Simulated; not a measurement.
Reaction (formal exchange of groups at a C–C bond): `C[CH2][Al]([NH2])[OH]` + `OC[SiH](F)F` → `C[Si](F)(F)CO` + `[CH3][Al]([NH2])[OH]`

Isolated molecules relaxed with PBE0-D4/def2-TZVP; ΔE leaves out vibrations. CBS: MP2 limit from def2 TZ/QZ plus the TZ coupled-cluster correction, frozen cores. Each species was taken in one conformer, which may not be the lowest.

```
                species  CCSD(T)/CBS(def2) energy (Eh)
`C[CH2][Al]([NH2])[OH]`                     -452.92543
          `OC[SiH](F)F`                     -604.42353
        `C[Si](F)(F)CO`                     -643.70737
 `[CH3][Al]([NH2])[OH]`                     -413.67161
```

Work out ΔE.

ΔE = (-643.70737) + (-413.67161) − (-452.92543) − (-604.42353) = -0.03002 Eh = -78.8 kJ/mol.

Largest T1 diagnostic among the species: 0.011.

In def2-TZVPP, CCSD(T) changes the Hartree–Fock value by −3.6 kJ/mol (the triples alone add −0.4 kJ/mol) and MP2 changes it by −4.7 kJ/mol.

Wall times of runs on species here: PBE0-D4/def2-TZVP vibrational analysis (3 runs), 2.2 to 2.5 min each. They ran on 2 to 4 threads of Arm Neoverse V2 (where recorded). Some shared hosts; development build.
